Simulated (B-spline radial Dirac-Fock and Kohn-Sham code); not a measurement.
## Characteristic X-ray lines: Fm⁵⁷⁺

System: fermium as Fm⁵⁷⁺, configuration [Kr] 4d7.

Level of theory: multi-electron Dirac-Fock with separately optimised hole states, Breit and Lamb-shift corrections added in first order; a radial B-spline solver. A line energy is the difference of two single-hole energies; the list is a selection of electric-dipole transitions between resolved j subshells. Correlation energy is missing from these numbers.

```
 line  energy (keV)  wavelength (Å)
 K-N3       141.053        0.087899
 K-N2       140.596        0.088185
 K-M3       136.623        0.090749
 K-M2       135.218        0.091692
 K-L3       121.062         0.10241
 K-L2       115.284         0.10755
L1-N3        26.710         0.46419
L1-N2        26.253         0.47227
L2-N1        25.115         0.49366
L1-M3        22.280         0.55647
L1-M2        20.876         0.59392
L2-M1        19.515         0.63534
```

Values without a named source are computed, but for edge energies of neutral atoms, which are taken from tables.
